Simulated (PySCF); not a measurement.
hydrogen peroxide (H$_{2}$O$_{2}$), singlet, planar trans geometry from GFN2-xTB (centrosymmetric, so the dipole vanishes; the real molecule's equilibrium structure is skewed and polar); B3LYP/cc-pVDZ, IEF-PCM(2-propanol) run with PySCF.

PySCF was given this input:
```python
from pyscf import gto, scf, dft, solvent

mol = gto.M(
    atom='''
O    -0.023120    0.709965   -0.012564
O     0.023120   -0.709965    0.012564
H     0.913898    0.942485   -0.032627
H    -0.913898   -0.942485    0.032627
''',
    basis='cc-pvdz',
    charge=0,
    spin=0,
    verbose=4,
)

mf = dft.RKS(mol)
mf.xc = 'b3lyp'
mf = mf.PCM()
mf.with_solvent.method = 'IEF-PCM'
mf.with_solvent.eps = 19.264
mf.with_solvent.vdw_scale = 1.4
mf.kernel()
mf.analyze()
```

It wrote (shortened):

```
PySCF version 2.14.0

[INPUT] verbose = 4
[INPUT] num. atoms = 4
[INPUT] num. electrons = 18
[INPUT] charge = 0
[INPUT] spin (= nelec alpha-beta = 2S) = 0
[INPUT] symmetry False subgroup None
[INPUT] Mole.unit = angstrom
[INPUT] Symbol           X                Y                Z      unit          X                Y                Z       unit  Magmom
[INPUT]  1 O     -0.023120000000   0.709965000000  -0.012564000000 AA   -0.043690468000   1.341639408027  -0.023742519029 Bohr   0.0
[INPUT]  2 O      0.023120000000  -0.709965000000   0.012564000000 AA    0.043690468000  -1.341639408027   0.023742519029 Bohr   0.0
[INPUT]  3 H      0.913898000000   0.942485000000  -0.032627000000 AA    1.727016925788   1.781038526511  -0.061656094266 Bohr   0.0
[INPUT]  4 H     -0.913898000000  -0.942485000000   0.032627000000 AA   -1.727016925788  -1.781038526511   0.061656094266 Bohr   0.0

nuclear repulsion = 37.3135127521885
number of shells = 16
number of NR pGTOs = 66
number of NR cGTOs = 38
basis = cc-pvdz
ecp = {}

******** <class 'pyscf.solvent._attach_solvent.PCMRKS'> ********
method = PCMRKS
initial guess = minao
damping factor = 0
level_shift factor = 0
DIIS = <class 'pyscf.scf.diis.CDIIS'>
diis_start_cycle = 1
diis_space = 8
diis_damp = 0
SCF conv_tol = 1e-09
SCF conv_tol_grad = None
SCF max_cycles = 50
direct_scf = True
direct_scf_tol = 1e-13
XC library pyscf.dft.libxc version 7.1.2
    S. Lehtola, C. Steigemann, M. J. T. Oliveira, and M. A. L. Marques,  SoftwareX 7, 1–5 (2018)
XC functionals = b3lyp
    P. J. Stephens, F. J. Devlin, C. F. Chabalowski, and M. J. Frisch,  J. Phys. Chem. 98, 11623 (1994)
radial grids:
    Treutler-Ahlrichs [JCP 102, 346 (1995); DOI:10.1063/1.469408] (M4) radial grids

becke partition: Becke, JCP 88, 2547 (1988); DOI:10.1063/1.454033
pruning grids: <function nwchem_prune>
grids dens level: 3
symmetrized grids: False
atomic radii adjust function: <function treutler_atomic_radii_adjust>
small_rho_cutoff = 0
******** <class 'pyscf.solvent.pcm.PCM'> (In testing) ********

WARN: PCM is an experimental feature. It is still in testing.
Features and APIs may be changed in the future.

lebedev_order = 29 (302 grids per sphere)
eps = 19.264
frozen = False
Set gradient conv threshold to 3.16228e-05
Initial guess from minao.
tot grids = 47784
PCM E_diel = -8.41514720201003e-05
Solvent Energy = -8.41514720201003e-05
init E= -151.643491862083
  HOMO = -0.319707607453191  LUMO = -0.0816736562562053  gap/eV = 6.47723
PCM E_diel = -0.00797232765063518
Solvent Energy = -0.00797232765063518
cycle= 1 E= -151.503803314851  delta_E= 0.14  |g|= 0.512  |ddm|= 1.89
  HOMO = -0.144762182932515  LUMO = 0.0875366212120899  gap/eV = 6.32117
PCM E_diel = -0.00351645087879559
Solvent Energy = -0.00351645087879559
cycle= 2 E= -151.502318963012  delta_E= 0.00148  |g|= 0.529  |ddm|= 0.645
  HOMO = -0.24124177469725  LUMO = 0.0349431925574661  gap/eV = 7.51538
PCM E_diel = -0.00536666450681971
Solvent Energy = -0.00536666450681971
cycle= 3 E= -151.552728568404  delta_E= -0.0504  |g|= 0.0455  |ddm|= 0.342
  HOMO = -0.235669046210385  LUMO = 0.0423542234002214  gap/eV = 7.56540
PCM E_diel = -0.00528356335573162
Solvent Energy = -0.00528356335573162
cycle= 4 E= -151.553070008002  delta_E= -0.000341  |g|= 0.0035  |ddm|= 0.0251
  HOMO = -0.235918332968252  LUMO = 0.0422519289539127  gap/eV = 7.56940
PCM E_diel = -0.00529149174091516
Solvent Energy = -0.00529149174091516
cycle= 5 E= -151.553072127815  delta_E= -2.12e-06  |g|= 0.000563  |ddm|= 0.00236
  HOMO = -0.236000366687676  LUMO = 0.0421958905650848  gap/eV = 7.57011
PCM E_diel = -0.00529031602764935
Solvent Energy = -0.00529031602764935
cycle= 6 E= -151.553072181253  delta_E= -5.34e-08  |g|= 3.07e-05  |ddm|= 0.000348
  HOMO = -0.236009874366171  LUMO = 0.0421881387488661  gap/eV = 7.57015
PCM E_diel = -0.00529032535965081
Solvent Energy = -0.00529032535965081
cycle= 7 E= -151.553072181462  delta_E= -2.1e-10  |g|= 1.47e-06  |ddm|= 2.57e-05
  HOMO = -0.236009915107885  LUMO = 0.0421880819956506  gap/eV = 7.57015
PCM E_diel = -0.00529032726886506
Solvent Energy = -0.00529032726886506
Extra cycle  E= -151.553072181462  delta_E= -3.41e-13  |g|= 3.78e-07  |ddm|= 1.72e-06
converged SCF energy = -151.553072181462
**** SCF Summaries ****
Total Energy =                        -151.553072181462483
Nuclear Repulsion Energy =              37.313512752188515
One-electron Energy =                 -282.657171252599312
Two-electron Energy =                   93.795876646217152
Two-electron Coulomb Energy =          111.705431584227824
DFT Exchange-Correlation Energy =      -17.909554938010672
HOMO-LUMO gap [eV] =                     7.570153089175153
**** MO energy ****
MO #1   energy= -19.1799005048618  occ= 2
MO #2   energy= -19.1798604979263  occ= 2
MO #3   energy= -1.11706822340003  occ= 2
MO #4   energy= -0.885242219014025 occ= 2
MO #5   energy= -0.514282916423233 occ= 2
MO #6   energy= -0.496561476641098 occ= 2
MO #7   energy= -0.394287517467051 occ= 2
MO #8   energy= -0.344546674044552 occ= 2
MO #9   energy= -0.236009915107885 occ= 2
MO #10  energy= 0.0421880819956506 occ= 0
MO #11  energy= 0.0679920882241474 occ= 0
MO #12  energy= 0.126896083815722  occ= 0
MO #13  energy= 0.579961392215014  occ= 0
MO #14  energy= 0.597092655567052  occ= 0
MO #15  energy= 0.840861431267881  occ= 0
MO #16  energy= 0.857294800916917  occ= 0
MO #17  energy= 0.875231823270713  occ= 0
 ** Mulliken pop on meta-lowdin orthogonal AOs  **
 ** Mulliken pop  **
pop of  0 O 1s            1.99996
pop of  0 O 2s            1.71225
pop of  0 O 3s            0.00399
pop of  0 O 2px           1.55432
pop of  0 O 2py           1.06054
pop of  0 O 2pz           1.99486
pop of  0 O 3px           0.00339
pop of  0 O 3py           0.00416
pop of  0 O 3pz           0.00085
pop of  0 O 3dxy          0.00087
pop of  0 O 3dyz          0.00065
pop of  0 O 3dz^2         0.00203
pop of  0 O 3dxz          0.00078
pop of  0 O 3dx2-y2       0.00412
pop of  1 O 1s            1.99996
pop of  1 O 2s            1.71225
pop of  1 O 3s            0.00399
pop of  1 O 2px           1.55432
pop of  1 O 2py           1.06054
pop of  1 O 2pz           1.99486
pop of  1 O 3px           0.00339
pop of  1 O 3py           0.00416
pop of  1 O 3pz           0.00085
pop of  1 O 3dxy          0.00087
pop of  1 O 3dyz          0.00065
pop of  1 O 3dz^2         0.00203
pop of  1 O 3dxz          0.00078
pop of  1 O 3dx2-y2       0.00412
pop of  2 H 1s            0.63411
pop of  2 H 2s            0.01866
pop of  2 H 2px           0.00161
pop of  2 H 2py           0.00049
pop of  2 H 2pz           0.00237
pop of  3 H 1s            0.63411
pop of  3 H 2s            0.01866
pop of  3 H 2px           0.00161
pop of  3 H 2py           0.00049
pop of  3 H 2pz           0.00237
 ** Mulliken atomic charges  **
charge of    0O =     -0.34277
charge of    1O =     -0.34277
charge of    2H =      0.34277
charge of    3H =      0.34277
Dipole moment(X, Y, Z, Debye):  0.00000, -0.00000,  0.00000
```
